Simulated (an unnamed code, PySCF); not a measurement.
Gas-phase reaction (SMILES): CNB(O)O + [H][H] (H2) -> OBO + CN (CH5N) [methanamine]; hydrogen cleaves one B-N bond, a model of a ligand-exchange step.

Each molecule is optimised on its own at B3LYP-D3(BJ)/def2-TZVP (unnamed code), one conformer each, not searched for the lowest. Cores are frozen in the correlated levels unless marked. Spin-orbit coupling is left out. Non-relativistic. Basis-set limits of correlation are two-point, X^-3; Hartree-Fock from the larger set. The bracket is a focal-point correction in the basis named. Thermal terms are rigid-rotor harmonic-oscillator values from B3LYP-D3(BJ) frequencies (unnamed code or PySCF) at 298.15 K and 1 atm. 1 Eh = 627.5095 kcal/mol.

| species | E, RI-MP2/CBS(aug-cc-pVTZ,aug-cc-pVQZ)+[CCSD(T)-MP2]/aug-cc-pVTZ (unnamed code) (Eh) | E, wB97M-V/def2-TZVPD (unnamed code) (Eh) | H - E (Eh) |
|---|---|---|---|
| CNB(O)O | -271.64891 | -271.92389 | 0.09587 |
| [H][H] (H2) | -1.17524 | -1.16077 | 0.01336 |
| OBO | -177.05063 | -177.22366 | 0.04694 |
| CN (CH5N) | -95.75128 | -95.83871 | 0.06816 |

### Question
Work out ΔE and ΔH at 298.15 K at the first level, then ΔH at the second.

### Answer

1. ΔE = [(-177.05063) + (-95.75128)] - [(-271.64891) + (-1.17524)] = 0.02224 Eh = 14.0 kcal/mol at RI-MP2/CBS(aug-cc-pVTZ,aug-cc-pVQZ)+[CCSD(T)-MP2]/aug-cc-pVTZ.
2. The terms H - E add up to 0.00587 Eh, so ΔH = (0.02224 + (0.00587))×627.5095 = 17.6 kcal/mol.
3. At wB97M-V/def2-TZVPD the same steps give ΔE = 14.0 and ΔH = 17.7 kcal/mol, within 0.1 of the first level; the different last digits of ΔH come from rounding.
4. These values are not checked against measurement here, since the tables used lack a sound gas-phase enthalpy of formation for at least one species.
